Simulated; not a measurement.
CH5ClGe (`[CH3][GeH2][Cl]`). The species carries charge 0 and has multiplicity 1.

```xyz
8

C    -0.8673   -0.4512   -0.4236
Ge    0.6394    0.5299    0.3046
Cl    2.0481   -0.9208    1.0767
H    -1.3327   -1.0494    0.3597
H    -0.5281   -1.1116   -1.2216
H    -1.6054    0.2449   -0.8265
H     0.2499    1.4224    1.4923
H     1.3961    1.3358   -0.7616
```

Problem. List the harmonic frequencies (cm⁻¹, unscaled) at PBE0-D4/def2-TZVP. (Estimate.)

Solution. The program gave: 131, 164, 416, 453, 618, 626, 712, 850, 863, 876, 1267, 1448, 1454, 2161, 2166, 3066, 3157, 3169.

Problem. Is this a minimum?

Solution. Yes, all 18 modes are real.

Problem. Give the ideal-gas thermochemistry at 298.15 K and 1 bar (rigid rotor, harmonic oscillator; point group Cs, symmetry number 1).

Solution. Zero-point energy 141.1 kJ/mol; H(298) − E = 157.5 kJ/mol; entropy 313.0 J/(mol·K), of which translation 169.1, rotation 107.1, vibration 36.8; G(298) − E = 64.2 kJ/mol.

Wall times of runs on this molecule (8 atoms): PBE0-D4/def2-TZVP relaxation, 16 s; PBE0-D4/def2-TZVP vibrational analysis, 1.7 min. They ran on 2 threads (processor not recorded). The program was a development build.
